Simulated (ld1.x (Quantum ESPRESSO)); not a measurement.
## Pseudopotential generation for Sr: RRKJ, PBE, scalar-relativistic.

The input file (ld1.x (Quantum ESPRESSO) 7.5):

```
&input
   title='Sr', zed=38., rel=1, dft='PBE', iswitch=3,
   config='[Kr] 4d0 5s2 5p0',
   nld=3, rlderiv=3.85, eminld=-2.0, emaxld=5.0, deld=0.02
 /
 &inputp
   pseudotype=2, tm=.false., lloc=2,
   nlcc=.true., new_core_ps=.true.,
   file_pseudopw='Sr.UPF', file_wfcaegen='ae.wfc', file_wfcncgen='nc.wfc', file_beta='beta', file_chi='chi'
 /
3
5S  1  0   2.00   0.00  3.55  3.55  0.0
5P  2  1   0.00   0.00  3.10  3.10  0.0
4D  3  2   0.00   0.00  2.45  2.45  0.0
 &test
   configts(1)='4d0 5s2 5p0'
 /
```

Command:

```bash
ld1.x < Sr.in > Sr.out
```

Resulting log (shortened: banner, matrices, multipoles, cross overlaps and the repeated all-electron block are left out):

```
[... start of the log left out ...]

     s(1S/1S) =  1.000000  <r> =   0.0392  <r2> =    0.0021  r(max) =   0.0257
     s(2S/2S) =  1.000000  <r> =   0.1725  <r2> =    0.0351  r(max) =   0.1459
     s(2P/2P) =  1.000000  <r> =   0.1504  <r2> =    0.0277  r(max) =   0.1165
     s(3S/3S) =  1.000000  <r> =   0.4920  <r2> =    0.2779  r(max) =   0.4382
     s(3P/3P) =  1.000000  <r> =   0.4985  <r2> =    0.2901  r(max) =   0.4328
     s(4S/4S) =  1.000000  <r> =   1.3570  <r2> =    2.0936  r(max) =   1.1911
     s(4P/4P) =  1.000000  <r> =   1.5674  <r2> =    2.8342  r(max) =   1.3330
     s(3D/3D) =  1.000000  <r> =   0.4983  <r2> =    0.3028  r(max) =   0.3772
     s(4D/4D) =  1.000000  <r> =   3.5366  <r2> =   16.3130  r(max) =   2.1168
     s(5S/5S) =  1.000000  <r> =   4.3329  <r2> =   21.4037  r(max) =   3.7151
     s(5P/5P) =  1.000000  <r> =   5.9219  <r2> =   40.4549  r(max) =   4.8303

     ------------------------ End of All-electron run ------------------------

     --------------------- Generating NC pseudopotential ---------------------

      Generating local pot.: lloc=2, matching radius rcloc =   2.4500

      Computing core charge for nlcc:

       r > 2.68 : true rho core
      Core charge pseudized with two Bessel functions
      Integrated core pseudo-charge :   6.33
     Message from routine compute phi:
     negative determinant

      ld=   0.052329 f2ae -0.179400 faenor  0.327729
           0        1222        1221   100.72699530105017

 %%%%%%%%%%%%%%%%%%%%%%%%%%%%%%%%%%%%%%%%%%%%%%%%%%%%%%%%%%%%%%%%%%%%%%%%%%%%%%
     Error in routine compute_chi (1):
     n is too large
 %%%%%%%%%%%%%%%%%%%%%%%%%%%%%%%%%%%%%%%%%%%%%%%%%%%%%%%%%%%%%%%%%%%%%%%%%%%%%%

     stopping ...
```

The run stopped because the Bessel-function wave could not be built (negative determinant in compute_phi), and the routine for χ then failed on it.

The run took about 0.1 s on one core of a shared server CPU.
